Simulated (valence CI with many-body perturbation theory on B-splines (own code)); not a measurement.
The numbers below are computed, except where a source is named.
# Ra⁷³⁺: what the settings do

Level of theory: configuration interaction combined with many-body perturbation theory (CI+MBPT): five valence electrons over a frozen Dirac-Fock core [Ne], a basis of 6 s, 6 p, 5 d, 3 f, 1 g functions for each j, with the one-electron correlation potential Σ1, the two-electron term Σ2, the three-electron term Σ3, Breit, model QED; selected CI, second order for the rest, scaled by the run's own slope (own B-spline code, finite nucleus).

No measured spectrum was set against this ion. As an estimate, large intervals hold to a few tenths of a per cent, small ones and those within an open d or f shell to about a per cent. Among the levels kept, up to 800 cm⁻¹ of a level comes from second order outside the variational space, and about a tenth of that is noise between levels of different J, which matters for small intervals.

The reference run has the lowest level (3s^2 3p1/2^2 3p3/2) J=3/2 and an ionisation energy of 9198.25 eV. Its largest variational space holds 10000 state functions.

Levels are named by their leading jj configuration (3d3/2^4 stands for four electrons in 3d with j = 3/2), which in mixed levels can hold well under half, so a name can repeat and another be missing. Letters in brackets count levels of one name in rising energy.

Changed runs:
A. size limit of the variational space 10000 → 3000
B. logarithmic knot step 0.27 → 0.33
C. size limit of the variational space 10000 → 3000; second order for the rest on → off
D. closed core [Ne] → [Ne] 3s1 (bad on purpose)

Excitation energies of the reference run in cm⁻¹, and shifts in cm⁻¹:

```tsv
Level	Reference	A	B	C
(3s^2 3p1/2^2 3d3/2) J=3/2	2318830	-7.1	+1.8	+533
(3s^2 3p1/2^2 3d5/2) J=5/2	3921790	-8.9	+1.9	+998
(3s^2 3p1/2 3p3/2^2) J=3/2	6539970	+1.1	+2.3	+688
(3s^2 3p1/2 3p3/2^2) J=5/2	6652600	+4.0	+2.3	+773
(3s^2 3p1/2 3p3/2^2) J=1/2	6809830	+10	+2.3	-371
(3s 3p1/2^2 3p3/2^2) J=5/2	8418040	-7.4	-16	+2289
(3s 3p1/2^2 3p3/2^2) J=3/2	8680190	-17	-8.1	+1799
(3s 3p1/2^2 3p3/2^2) J=1/2	8729280	+2.2	-13	+34
(3s^2 3p1/2 3p3/2 3d3/2) J=5/2 [a]	8824110	-11	+3.8	+2113
(3s^2 3p1/2 3p3/2 3d3/2) J=1/2 [a]	8863280	+4.6	+3.5	-120
(3s^2 3p1/2 3p3/2 3d3/2) J=3/2 [a]	8874760	-14	+1.1	+1737
(3s^2 3p1/2 3p3/2 3d3/2) J=7/2	8944140	-9.1	+4.1	+2154
Ionisation energy (eV)	9198.25	+0.0027	0	-0.20
```

Run D: It gave no result: the perturbation theory needs a core of closed shells. The program said: "the core must hold closed shells only".

Run times: 4 of the runs behind this took 9.5 to 18 s of wall time each, on one thread of Arm Neoverse V1. The hosts were shared with other jobs.
